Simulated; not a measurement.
Relative stability

The two ends of one reaction step of C₂H₉ClSi, closed shell (PBE0-D4/def2-TZVP).

A:

| atom | x (Å) | y (Å) | z (Å) |
| --- | --- | --- | --- |
| Si1 | 0.0006 | -0.3266 | -0.6364 |
| Cl2 | 2.2600 | 2.8927 | 0.5003 |
| C3 | -1.0622 | 0.9988 | 0.1390 |
| C4 | -0.0651 | -1.9350 | 0.3113 |
| H5 | -0.3965 | -0.5436 | -2.0551 |
| H6 | 1.9399 | 1.7567 | -0.0167 |
| H7 | 1.4255 | 0.1442 | -0.6740 |
| H8 | -0.7539 | 1.1973 | 1.1683 |
| H9 | -2.1101 | 0.6888 | 0.1523 |
| H10 | -0.9941 | 1.9365 | -0.4167 |
| H11 | 0.2659 | -1.7933 | 1.3429 |
| H12 | -1.0853 | -2.3264 | 0.3347 |
| H13 | 0.5753 | -2.6901 | -0.1498 |

B:

```
13
angstrom
Si -0.3011 0.1442 -0.9727
Cl 1.4999 1.0540 -1.4464
C -1.1371 1.1553 0.3442
C 0.0501 -1.5970 -0.4249
H -1.1036 0.1474 -2.2230
H 2.3057 0.5531 1.5463
H 2.2653 0.3298 2.2581
H -0.5289 1.1887 1.2509
H -2.1076 0.7185 0.5968
H -1.3012 2.1793 0.0031
H 0.6740 -1.6022 0.4717
H -0.8847 -2.1171 -0.1966
H 0.5691 -2.1540 -1.2074
```

Basis: def2-TZVPP; cores frozen in the correlated methods. B3LYP uses VWN-RPA correlation.

(1) Which structure is lower at CCSD(T), and by how much? (An estimate is asked for; the value comes from the calculation.)

No T1 diagnostic of these runs exceeds 0.009.

Answers

(1) By the calculation: B, by 0.819 eV (electronic energy, against the other). By their contacts, A is a complex of C₂H₈Si (C[SiH2]C) + HCl and B is a complex of C₂H₇ClSi (C[SiH](C)Cl) + H₂.

All methods give the same order:

```tsv
method	E(B) − E(A) (eV)
SPW92	-0.739
PBE-D4	-0.828
BLYP-D4	-0.838
r2SCAN-D4	-0.895
B97M-V	-0.849
PBE0-D4	-0.841
B3LYP-D4	-0.842
r2SCAN0-D4	-0.890
BHLYP-D4	-0.860
CAM-B3LYP-D4	-0.816
wB97X-V	-0.863
wB97M-V	-0.886
B2PLYP	-0.838
PBE-QIDH	-0.870
RPA on PBE	-0.785
HF	-0.826
MP2	-0.918
CCSD	-0.799
CCSD(T)	-0.819
```

For scale, one of the runs: CCSD(T)/def2-TZVPP, 272 basis functions, launched by `dft run in.yaml --threads 8 --pin off --events-out ev --progress --plain --max-ram 19148MiB`. The run took 65 s on 8 CPU threads of an AMD EPYC 7R43 (shared host), with 6.9 GiB of host memory at its peak.
